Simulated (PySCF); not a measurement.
These 2 structures share the formula C7H5NS. Method: PySCF, PBE0-D3(BJ)/def2-SVP geometry optimisation, gas phase. Energies are electronic, without zero-point or thermal terms, for one conformer each. No frequencies were run at this level. Point groups hold within 0.08 Å.

Task: Rank from lowest to highest electronic energy at this level (kJ/mol).
A. 1,2-benzisothiazole (`c1ccc2sncc2c1`)
B. `c1c2sccc2ccn1`

Result: B (0.0), A (7.2).

Neighbours about 10 kJ/mol apart or less (c1cc2ccsc2cn1 and c1ccc2sncc2c1) can change places with a better method, another conformer or zero-point energy.

```csv
SMILES,E (Eh),E rel (kJ/mol),dipole (D),point group,"A, B, C (MHz)"
c1cc2ccsc2cn1,-721.83609,0.0,2.73,Cs,"3231, 1318, 936.0"
c1ccc2sncc2c1,-721.83335,7.2,2.75,Cs,"3282, 1305, 933.5"
```

Task: How do the relative energies change in single points at PBE0/pcSseg-1 (no added dispersion term) on the same geometries?

Result: 
| SMILES | PBE0-D3(BJ)/def2-SVP (kJ/mol) | PBE0/pcSseg-1 (kJ/mol) | shift |
| --- | --- | --- | --- |
| c1cc2ccsc2cn1 | 0.0 | 0.0 | 0.0 |
| c1ccc2sncc2c1 | 7.2 | 3.4 | -3.8 |

Each column counts from its own lowest isomer. The order is unchanged; the largest shift is 3.8 kJ/mol.

Wall times with 14 atoms in the input: PBE0/pcSseg-1 NMR shielding (2 runs), 16 to 24 s each; PBE0-D3(BJ)/def2-SVP geometry optimisation (2 runs), 34 to 54 s each. They ran on one thread (processor not recorded). The times give a sense of scale, and aren't a controlled comparison.
